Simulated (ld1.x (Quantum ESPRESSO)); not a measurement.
**Transferability test, TM semilocal potential for astatine (At)**

ld1.x (Quantum ESPRESSO) 7.5 input, shortened:

```
&input
   title='At', zed=85., rel=1, dft='PZ', iswitch=3,
   config='[Xe] 4f14 5d10 6s2 6p4.5'
 /
 &inputp
   pseudotype=1, tm=.true., lloc=0,
   nlcc=.true.
 /
3
6P  2  1   4.50   0.00  1.65  1.65  0.0
5D  3  2  10.00   0.00  1.40  1.40  0.0
6S  1  0   2.00   0.00  1.80  1.80  0.0
 &test
   configts(1)='5d10 6s2 6p4.5'
 /
```

Energies are relative to the spin-unpolarised reference configuration 5d10 6s2 6p4.5; without spin polarisation the order of configurations can differ from experiment. Spin-polarised rows fill each open shell by Hund’s rule, majority spin first.

Q: Give the all-electron excitation energy and the error of the potential for: 5d10 6s2 6p5; 5d10 6s2 6p4; 5d10 6s2 6p3; 5d10 6s2 6p2; 5d9 6s2 6p6; 5d10 6s1 6p6; 5d10 6s2 6p1; 5d10 6s2 6p4.5 (spin-polarised); 5d10 6s2 6p5 (spin-polarised).

A:

```tsv
valence configuration	charge	ΔE all-electron (eV)	error AE − PS (meV)
5d10 6s2 6p5	0	-4.365	+3.3
5d10 6s2 6p4	+1	6.327	-1.5
5d10 6s2 6p3	+2	25.289	+3.9
5d10 6s2 6p2	+3	53.244	+19
5d9 6s2 6p6	0	30.334	-19
5d10 6s1 6p6	0	8.617	-2.9
5d10 6s2 6p1	+4	90.766	+24
5d10 6s2 6p4.5 (spin-polarised)	+0.5	-0.267	+0.6
5d10 6s2 6p5 (spin-polarised)	0	-4.475	+3.7
```

The run behind this took 3.1 s on one thread (processor not recorded).
